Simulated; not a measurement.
Reaction (formal exchange of groups at the Si–C bond): `C[SiH](C)I` + `CF` → `C[SiH](I)CF` + CH₄

Calculated with an electronic-structure code (gas phase, PBE0-D4/def2-TZVP geometries, no zero-point term in ΔE). CCSD(T)/CBS is the MP2 limit (def2-TZVPP, def2-QZVPP) plus CCSD(T) − MP2 in def2-TZVPP, frozen cores. This one scheme is used for every species. DFT in def2-TZVPP. B3LYP here is the variant with VWN-RPA as its local correlation; programs differ in this. def2 core potentials past Kr. For I outer-core shells are correlated without core-valence functions, which leaves a few kJ/mol of doubt a bond. Each species was taken in one conformer, which may not be the lowest.

```csv
level,ΔE (kJ/mol)
ωB97X-V,12.2
B2PLYP,12.9
B3LYP,11.3
HF/def2-TZVPP,19.0
MP2/def2-QZVPP,16.5
SCS-MP2/def2-QZVPP,16.1
MP2/CBS(def2),16.3
CCSD/CBS(def2),15.3
```

Task: What does CCSD(T)/CBS give? (An estimate is asked.)

Result: The calculation gave: +14.3 kJ/mol. The listed levels differ from it by -2.1, -1.4, -3.0, 4.7, 2.2, 1.8, 2.0, 1.0 kJ/mol.

Largest T1 diagnostic among the species: 0.010.

From PBE to PBE0 (25 % exact exchange), in def2-TZVPP and without D4, ΔE moves by +4.1 kJ/mol.

CCSD(T)/CBS has its own doubt, a few kJ/mol and more with outer-core shells, so smaller differences from it don't rank the levels.

Wall-clock times of runs on species here (5 to 11 atoms): PBE0-D4/def2-TZVPP single point (4 runs), 0.25 to 5.5 s each on 2 to 4 threads; MP2/def2-QZVPP single point (2 runs), 2.8 to 24 s each on 2 to 4 threads, plus one NVIDIA H100 GPU for one of the runs. They ran on AMD EPYC 7R13 or Arm Neoverse V2 (where recorded). Some hosts and some GPUs were shared, and the program was a development build.
